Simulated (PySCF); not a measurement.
ThF at PBE

Level: PBE. Th ANO-RCC-VDZP, F ANO-RCC-VDZP; spin-free X2C with a Gaussian nucleus (PySCF 2.14).

```
state                                           : doublet, about 0.2 electrons in the 5f shell (Mulliken)
bond length                                     : 2.050 Å
harmonic wavenumber                             : 594 cm⁻¹
force constant                                  : 3.65 mdyn/Å
rotational constant Be                          : 0.2285 cm⁻¹
anharmonicity ωexe                              : 2.12 cm⁻¹
vibration–rotation constant αe                  : 0.00113 cm⁻¹
well depth De to Th (6d2 7s2) + F               : 691 kJ/mol
dissociation energy D0                          : 687 kJ/mol
bond order (Mayer)                              : 1.20
dipole moment (positive dipole means Th(−)F(+)) : -1.74 D
```

Spin–orbit coupling is left out, which matters for elements this heavy, above all for dissociation energies. The state is the lowest single determinant that the PBE0 search found; with open d or f shells the true ground state can be another one.
